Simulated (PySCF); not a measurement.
Species: Cu(NCMe)(SH), C2H4CuNS (singlet state).
Geometry (PBE0-D3(BJ)/def2-SVP, Å), atoms numbered from 1 in this order:
```
atom  x, y, z in Å
Cu1    0.143    0.034   -2.165
N2     0.135    0.030   -0.303
C3     0.136    0.041    0.853
C4     0.138    0.057    2.300
H5     1.045    0.558    2.667
H6     0.115   -0.972    2.688
H7    -0.745    0.598    2.671
S8     0.196    0.073   -4.307
H9    -1.030   -0.487   -4.427
```

The calculation used TDDFT B3LYP/def2-SVPD, vertical, gas phase, core orbitals frozen in the response (PySCF 2.14.0, density-fitted response routines).

Ground-to-excited transition dipoles (e·a0, same axes as the geometry; the sign carries no meaning), for the states with f of 0.002 or more among the lowest 13:

| state | E (eV) | μx | μy | μz |
| --- | --- | --- | --- | --- |
| S2 | 3.549 | 0.015 | 0.005 | 1.018 |
| S3 | 3.926 | -0.120 | 0.261 | -0.005 |
| S4 | 4.100 | 0.313 | 0.145 | -0.125 |
| S5 | 4.136 | 0.125 | -0.268 | -0.011 |
| S6 | 4.629 | 0.286 | -0.624 | -0.003 |
| S13 | 5.068 | 0.050 | 0.029 | 0.765 |

Task: Work out the oscillator strengths.

Result: f = (2/3) ΔE |μ|² with ΔE in hartree (27.2114 eV).

| state | \|μ\|² (au) | \|μ\| (D) | f |
| --- | --- | --- | --- |
| S2 | 1.037 | 2.59 | 0.090 |
| S3 | 0.083 | 0.73 | 0.008 |
| S4 | 0.135 | 0.93 | 0.014 |
| S5 | 0.088 | 0.75 | 0.009 |
| S6 | 0.471 | 1.74 | 0.053 |
| S13 | 0.589 | 1.95 | 0.073 |

Task: What angle do the transition dipoles of S6 and S13 make?

Result: |cos θ| = |μa·μb| / (|μa| |μb|) = 0.01, so θ ≈ 89° (taken between 0 and 90°, since the signs are arbitrary).

Task: How is the summed strength of these states shared among x, y and z?

Result: (2/3) Σ ΔE μα² gives 0.022 for x, 0.060 for y and 0.164 for z, 0.247 in all.

Task: What peak molar absorption coefficient would the strongest computed level give as a lone Gaussian band 0.3 eV wide at half height?

Result: ε(max) = 2.175×10⁸ f / FWHM, with the width in cm⁻¹. S2: 2.175×10⁸ × 0.0902 / 2420 ≈ 8100 L mol⁻¹ cm⁻¹.

On one thread, Arm Neoverse V1 (aarch64), no GPU, shared host, this took 26 s wall (with the writing of density and orbital grids) and 0.66 GiB of memory at its peak.
